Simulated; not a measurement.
Reactions of CH5AlSe (`C[Se][AlH2]`).

Program: an electronic-structure code. Geometries: PBE0-D4/def2-TZVP. ΔE: electronic, gas phase. CBS: MP2 limit from def2 TZ/QZ plus the TZ coupled-cluster correction, frozen cores. This one scheme is used for every species. Double bonds are as drawn, so ΔE can hold a change between cis and trans. Functionals use def2-TZVPP. B3LYP here is the variant with VWN-RPA as its local correlation; programs differ in this. Elements past krypton have def2 core potentials. For Ga, Hf, Se outer-core shells are correlated without core-valence functions, which leaves a few kJ/mol of doubt a bond. Scalar relativity is left out up to krypton. Each species was taken in one conformer, which may not be the lowest.

```tsv
reaction	CCSD(T)/CBS(def2) (kJ/mol)
`C[Se][AlH2]` + `C=NC` → `C/N=C\[Se][AlH2]` + CH₄	-28
`C[Se][AlH2]` + `C=C=N` → `CC=C=N` + `[AlH2][SeH]`	-12
`C[Se][AlH2]` + `[F][GaH][F]` → `C[Se][Ga]([F])[F]` + `[AlH3]`	32
`C[Se][AlH2]` + `CC1C[SiH2]1` → `[AlH2][CH]1C[SiH2]1` + `C[Se]C`	?
`C[Se][AlH2]` + `[SiH3]N[SiH3]` → `[AlH2][N]([SiH3])[SiH3]` + `C[SeH]`	16
`C[Se][AlH2]` + H₂ → `[AlH2][SeH]` + CH₄	?
`C[Se][AlH2]` + `C[NH][Hf]([Cl])([O]C)[N](C)C` → `[AlH2][SeH]` + `C[O][Hf]([Cl])([N](C)C)[N](C)C`	?
`C[Se][AlH2]` + `C/N=C/N[SiH3]` → `C/N=C\[Se][AlH2]` + `CN[SiH3]`	67
`C[Se][AlH2]` + `N#CCCC#N` → `C[Se]CC#N` + `N#C[CH2][AlH2]`	110
`C[Se][AlH2]` + `NCN` → `NC[NH][AlH2]` + `C[SeH]`	25
```

Fill in the missing values. (Best estimate.)

Computed: `C[Se][AlH2]` + `CC1C[SiH2]1` → `[AlH2][CH]1C[SiH2]1` + `C[Se]C`: +95.2 kJ/mol; `C[Se][AlH2]` + H₂ → `[AlH2][SeH]` + CH₄: -79.0 kJ/mol; `C[Se][AlH2]` + `C[NH][Hf]([Cl])([O]C)[N](C)C` → `[AlH2][SeH]` + `C[O][Hf]([Cl])([N](C)C)[N](C)C`: +10.6 kJ/mol.

Largest T1 diagnostic: 0.015, for `C=C=N`.

Wall times of runs on species here (2 to 25 atoms): PBE0-D4/def2-TZVPP single point (26 runs), 0.05 to 18 s each on 2 to 4 threads, plus one NVIDIA H100 GPU for 2 of the runs; PBE0-D4/def2-TZVP vibrational analysis (21 runs), 0.15 s to 3.8 min each on 2 to 4 threads. They ran on various Arm Neoverse and Intel Xeon processors (where recorded). Some hosts and some GPUs were shared with other jobs. The program was a development build.
